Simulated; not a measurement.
Results of a calculation; reference values are marked as such.
Coulomb parameter of the 6d shell of the hassium ion Hs2+ in the model configuration [Rn] 5f14 6d4 7s1 7p1, as a second difference U = [E(n + 0.5) + E(n - 0.5) - 2 E(n)] / (0.5)^2 with all orbitals relaxed. "Bare": the charge of the atom changes with n. "Screened": the 7p shell takes up the change at fixed total charge, which measures U(6d,6d) + U(7p,7p) - 2 U(6d,7p). Code: a radial shooting solver on a logarithmic mesh with Libxc functionals. Model: Dirac Kohn-Sham, PBE, spin-unpolarised, spherical densities, finite nucleus; open shells are shared between the two j in proportion to 2j + 1; Fermi nuclear charge, rms radius 5.97 fm (estimated from 0.836 A^(1/3) + 0.57 fm).

case                       configuration  E - E(n) (eV)
start              [Rn] 5f14 6d4 7s1 7p1          0.000
bare +0.5        [Rn] 5f14 6d4.5 7s1 7p1        -11.615
bare -0.5        [Rn] 5f14 6d3.5 7s1 7p1         14.268
screened +0.5  [Rn] 5f14 6d4.5 7s1 7p0.5         -4.815
screened -0.5  [Rn] 5f14 6d3.5 7s1 7p1.5          5.173

U(bare) = 10.612 eV, U(screened by 7p) = 1.433 eV, against the Slater integral F0(6d,6d) = 13.013 eV with frozen orbitals.

Timing: 5 timed runs behind this needed 0.23 s of wall time each, on one thread (processor not recorded).
